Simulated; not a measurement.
Input (B3LYP-D3(BJ)/def2-TZVP):

Input:
```yaml
crystal:
  periodic: [false, false, false]
  atoms:
    - {symbol: C, position_ang: [1.59951538, 0.15149275, -0.15366794]}
    - {symbol: C, position_ang: [0.25502399, 0.08284761, 0.01213456]}
    - {symbol: C, position_ang: [-0.90220123, 0.56822586, 0.49468196]}
    - {symbol: C, position_ang: [-0.99828104, -0.69723888, -0.28027633]}
    - {symbol: H, position_ang: [2.13384734, -0.60624271, -0.70954776]}
    - {symbol: H, position_ang: [2.16889767, 0.96951352, 0.26855711]}
    - {symbol: H, position_ang: [-1.43781327, 1.31903454, 1.04643692]}
    - {symbol: H, position_ang: [-1.17571018, -1.63546410, 0.24500137]}
    - {symbol: H, position_ang: [-1.41356413, -0.67880528, -1.28768116]}
basis:
  gaussian:
    orbitals: def2-TZVP
hamiltonian:
  xc: b3lyp
  dispersion: d3bj
magnetization: {spin_polarized: true, initial_magnetization: 1}
phonons: {temperatures: {t_min: 298.15, t_max: 298.15, t_step: 100}}
```

Output:

```
Functional definition: B3LYP
integrals: 0.05 GiB planned
940 factors; their error is unknown
mean field: 0.73 GiB planned
mean field evaluation 1: about -4219.0416 eV, gradient 4.2e1 eV
mean field evaluation 2: about -4214.4587 eV, gradient 5.1e1 eV
mean field evaluation 4: about -4227.5681 eV, gradient 3.5e0 eV
mean field evaluation 8: about -4227.6243 eV, gradient 1.5e-1 eV
mean field evaluation 16: about -4227.6107 eV, gradient 6.1e-4 eV
mean field -4227.61070740 eV, -155.3618279197 hartree, gradient 5.5e-5 eV, S^2 0.775911; 0 other end points of the search recorded, 0 dependent functions left out
the calculation of the forces begins
reference -4227.61095747 eV, -155.3618371094 hartree; 15, 14 occupied and 139, 140 virtual orbitals, 940 factors
these checks for a lower state are left out or cut short: stability, starts, cluster_reference, orbital_swaps, neighbouring_geometries, increment
integrals: 0.05 GiB planned
940 factors; their error is unknown
mean field: 0.73 GiB planned
mean field -4227.61052453 eV, -155.3618211991 hartree, gradient 2.0e-6 eV, S^2 0.775905; 0 other end points of the search recorded, 0 dependent functions left out
the calculation of the forces begins
reference -4227.61077460 eV, -155.3618303890 hartree; 15, 14 occupied and 139, 140 virtual orbitals, 940 factors
these checks for a lower state are left out or cut short: stability, starts, cluster_reference, orbital_swaps, neighbouring_geometries, increment
integrals: 0.05 GiB planned
940 factors; their error is unknown
mean field: 0.73 GiB planned
mean field evaluation 32: about -4227.6101 eV, gradient 3.6e-1 eV
mean field -4227.61050993 eV, -155.3618206625 hartree, gradient 2.1e-6 eV, S^2 0.775918; 0 other end points of the search recorded, 0 dependent functions left out
the calculation of the forces begins
reference -4227.61075999 eV, -155.3618298523 hartree; 15, 14 occupied and 139, 140 virtual orbitals, 940 factors
these checks for a lower state are left out or cut short: stability, starts, cluster_reference, orbital_swaps, neighbouring_geometries, increment
integrals: 0.05 GiB planned
940 factors; their error is unknown
mean field: 0.73 GiB planned
mean field -4227.61063049 eV, -155.3618250930 hartree, gradient 1.7e-6 eV, S^2 0.776056; 0 other end points of the search recorded, 0 dependent functions left out
the calculation of the forces begins
reference -4227.61088053 eV, -155.3618342819 hartree; 15, 14 occupied and 139, 140 virtual orbitals, 940 factors
these checks for a lower state are left out or cut short: stability, starts, cluster_reference, orbital_swaps, neighbouring_geometries, increment
integrals: 0.05 GiB planned
940 factors; their error is unknown
mean field: 0.73 GiB planned
mean field -4227.61055196 eV, -155.3618222072 hartree, gradient 2.0e-6 eV, S^2 0.775766; 0 other end points of the search recorded, 0 dependent functions left out
the calculation of the forces begins
reference -4227.61080205 eV, -155.3618313980 hartree; 15, 14 occupied and 139, 140 virtual orbitals, 940 factors
these checks for a lower state are left out or cut short: stability, starts, cluster_reference, orbital_swaps, neighbouring_geometries, increment
integrals: 0.05 GiB planned
940 factors; their error is unknown
mean field: 0.73 GiB planned
mean field -4227.61061251 eV, -155.3618244325 hartree, gradient 1.7e-6 eV, S^2 0.775871; 0 other end points of the search recorded, 0 dependent functions left out
the calculation of the forces begins
reference -4227.61086258 eV, -155.3618336221 hartree; 15, 14 occupied and 139, 140 virtual orbitals, 940 factors
these checks for a lower state are left out or cut short: stability, starts, cluster_reference, orbital_swaps, neighbouring_geometries, increment
integrals: 0.05 GiB planned
[...]
these checks for a lower state are left out or cut short: stability, starts, cluster_reference, orbital_swaps, neighbouring_geometries, increment
integrals: 0.05 GiB planned
940 factors; their error is unknown
mean field: 0.73 GiB planned
mean field -4227.61063130 eV, -155.3618251229 hartree, gradient 2.1e-6 eV, S^2 0.775914; 0 other end points of the search recorded, 0 dependent functions left out
the calculation of the forces begins
reference -4227.61088143 eV, -155.3618343151 hartree; 15, 14 occupied and 139, 140 virtual orbitals, 940 factors
these checks for a lower state are left out or cut short: stability, starts, cluster_reference, orbital_swaps, neighbouring_geometries, increment
integrals: 0.05 GiB planned
940 factors; their error is unknown
mean field: 0.73 GiB planned
mean field -4227.61061848 eV, -155.3618246518 hartree, gradient 2.1e-6 eV, S^2 0.775908; 0 other end points of the search recorded, 0 dependent functions left out
the calculation of the forces begins
reference -4227.61086848 eV, -155.3618338392 hartree; 15, 14 occupied and 139, 140 virtual orbitals, 940 factors
these checks for a lower state are left out or cut short: stability, starts, cluster_reference, orbital_swaps, neighbouring_geometries, increment
integrals: 0.05 GiB planned
940 factors; their error is unknown
mean field: 0.73 GiB planned
mean field evaluation 192: about -4227.6107 eV, gradient 5.8e-3 eV
mean field -4227.61070295 eV, -155.3618277561 hartree, gradient 2.1e-6 eV, S^2 0.775916; 0 other end points of the search recorded, 0 dependent functions left out
the calculation of the forces begins
reference -4227.61095305 eV, -155.3618369470 hartree; 15, 14 occupied and 139, 140 virtual orbitals, 940 factors
these checks for a lower state are left out or cut short: stability, starts, cluster_reference, orbital_swaps, neighbouring_geometries, increment
integrals: 0.05 GiB planned
940 factors; their error is unknown
mean field: 0.73 GiB planned
mean field -4227.61066554 eV, -155.3618263810 hartree, gradient 2.1e-6 eV, S^2 0.775907; 0 other end points of the search recorded, 0 dependent functions left out
the calculation of the forces begins
reference -4227.61091558 eV, -155.3618355698 hartree; 15, 14 occupied and 139, 140 virtual orbitals, 940 factors
these checks for a lower state are left out or cut short: stability, starts, cluster_reference, orbital_swaps, neighbouring_geometries, increment
integrals: 0.05 GiB planned
940 factors; their error is unknown
mean field: 0.73 GiB planned
mean field -4227.61064551 eV, -155.3618256453 hartree, gradient 2.1e-6 eV, S^2 0.775915; 0 other end points of the search recorded, 0 dependent functions left out
the calculation of the forces begins
reference -4227.61089565 eV, -155.3618348375 hartree; 15, 14 occupied and 139, 140 virtual orbitals, 940 factors
these checks for a lower state are left out or cut short: stability, starts, cluster_reference, orbital_swaps, neighbouring_geometries, increment
integrals: 0.05 GiB planned
940 factors; their error is unknown
mean field: 0.73 GiB planned
mean field -4227.61059565 eV, -155.3618238128 hartree, gradient 2.1e-6 eV, S^2 0.775908; 0 other end points of the search recorded, 0 dependent functions left out
the calculation of the forces begins
reference -4227.61084565 eV, -155.3618330002 hartree; 15, 14 occupied and 139, 140 virtual orbitals, 940 factors
these checks for a lower state are left out or cut short: stability, starts, cluster_reference, orbital_swaps, neighbouring_geometries, increment
integrals: 0.05 GiB planned
940 factors; their error is unknown
mean field: 0.73 GiB planned
mean field evaluation 224: about -4227.6107 eV, gradient 2.1e-6 eV
mean field -4227.61067687 eV, -155.3618267974 hartree, gradient 2.1e-6 eV, S^2 0.775909; 0 other end points of the search recorded, 0 dependent functions left out
the calculation of the forces begins
reference -4227.61092694 eV, -155.3618359873 hartree; 15, 14 occupied and 139, 140 virtual orbitals, 940 factors
these checks for a lower state are left out or cut short: stability, starts, cluster_reference, orbital_swaps, neighbouring_geometries, increment
integrals: 0.05 GiB planned
940 factors; their error is unknown
mean field: 0.73 GiB planned
mean field -4227.61070026 eV, -155.3618276570 hartree, gradient 2.1e-6 eV, S^2 0.775914; 0 other end points of the search recorded, 0 dependent functions left out
the calculation of the forces begins
reference -4227.61095032 eV, -155.3618368468 hartree; 15, 14 occupied and 139, 140 virtual orbitals, 940 factors
these checks for a lower state are left out or cut short: stability, starts, cluster_reference, orbital_swaps, neighbouring_geometries, increment
integrals: 0.05 GiB planned
940 factors; their error is unknown
mean field: 0.73 GiB planned
mean field -4227.61067786 eV, -155.3618268339 hartree, gradient 2.1e-6 eV, S^2 0.775913; 0 other end points of the search recorded, 0 dependent functions left out
the calculation of the forces begins
reference -4227.61092790 eV, -155.3618360228 hartree; 15, 14 occupied and 139, 140 virtual orbitals, 940 factors
these checks for a lower state are left out or cut short: stability, starts, cluster_reference, orbital_swaps, neighbouring_geometries, increment
integrals: 0.05 GiB planned
940 factors; their error is unknown
mean field: 0.73 GiB planned
mean field -4227.61070977 eV, -155.3618280067 hartree, gradient 2.1e-6 eV, S^2 0.775910; 0 other end points of the search recorded, 0 dependent functions left out
the calculation of the forces begins
reference -4227.61095987 eV, -155.3618371974 hartree; 15, 14 occupied and 139, 140 virtual orbitals, 940 factors
these checks for a lower state are left out or cut short: stability, starts, cluster_reference, orbital_swaps, neighbouring_geometries, increment
integrals: 0.05 GiB planned
940 factors; their error is unknown
mean field: 0.73 GiB planned
mean field -4227.61060807 eV, -155.3618242691 hartree, gradient 2.1e-6 eV, S^2 0.775916; 0 other end points of the search recorded, 0 dependent functions left out
the calculation of the forces begins
reference -4227.61085806 eV, -155.3618334562 hartree; 15, 14 occupied and 139, 140 virtual orbitals, 940 factors
these checks for a lower state are left out or cut short: stability, starts, cluster_reference, orbital_swaps, neighbouring_geometries, increment
integrals: 0.05 GiB planned
940 factors; their error is unknown
mean field: 0.73 GiB planned
mean field evaluation 256: about -4227.6107 eV, gradient 3.4e-4 eV
mean field -4227.61065107 eV, -155.3618258493 hartree, gradient 2.1e-6 eV, S^2 0.775906; 0 other end points of the search recorded, 0 dependent functions left out
the calculation of the forces begins
reference -4227.61090121 eV, -155.3618350419 hartree; 15, 14 occupied and 139, 140 virtual orbitals, 940 factors
these checks for a lower state are left out or cut short: stability, starts, cluster_reference, orbital_swaps, neighbouring_geometries, increment
integrals: 0.05 GiB planned
940 factors; their error is unknown
mean field: 0.73 GiB planned
mean field -4227.61067162 eV, -155.3618266046 hartree, gradient 2.1e-6 eV, S^2 0.775912; 0 other end points of the search recorded, 0 dependent functions left out
the calculation of the forces begins
reference -4227.61092170 eV, -155.3618357947 hartree; 15, 14 occupied and 139, 140 virtual orbitals, 940 factors
these checks for a lower state are left out or cut short: stability, starts, cluster_reference, orbital_swaps, neighbouring_geometries, increment
integrals: 0.05 GiB planned
940 factors; their error is unknown
mean field: 0.73 GiB planned
mean field -4227.61067086 eV, -155.3618265767 hartree, gradient 2.1e-6 eV, S^2 0.775911; 0 other end points of the search recorded, 0 dependent functions left out
the calculation of the forces begins
reference -4227.61092092 eV, -155.3618357662 hartree; 15, 14 occupied and 139, 140 virtual orbitals, 940 factors
Total energy: -4227.86668997 eV, -155.3712351053 hartree
Atom 0 at     1.599515     0.151493    -0.153668 Å, force    -0.000696     0.000812     0.000615 eV/Å
Atom 1 at     0.255024     0.082848     0.012135 Å, force    -0.000228    -0.001542    -0.000927 eV/Å
Atom 2 at    -0.902201     0.568226     0.494682 Å, force    -0.000621     0.000370     0.000327 eV/Å
Atom 3 at    -0.998281    -0.697239    -0.280276 Å, force     0.000302     0.001475     0.000874 eV/Å
Atom 4 at     2.133847    -0.606243    -0.709548 Å, force     0.000387    -0.000178    -0.000171 eV/Å
Atom 5 at     2.168898     0.969514     0.268557 Å, force     0.000129    -0.000105    -0.000086 eV/Å
Atom 6 at    -1.437813     1.319035     1.046437 Å, force     0.000475     0.000217     0.000062 eV/Å
Atom 7 at    -1.175710    -1.635464     0.245001 Å, force     0.000143    -0.000594    -0.000235 eV/Å
Atom 8 at    -1.413564    -0.678805    -1.287681 Å, force     0.000109    -0.000455    -0.000458 eV/Å
Dipole moment:    -0.028938     0.037890     0.028141 e Å
Vibrations: 311.90 350.88 439.45 558.97 726.57 804.20 898.80 984.04 1033.76 1036.03 1075.37 1118.56 1194.11 1461.05 1496.04 1605.22 3038.28 3096.52 3144.27 3235.67 3272.15 cm⁻¹, zero-point energy 1.914430 eV
```
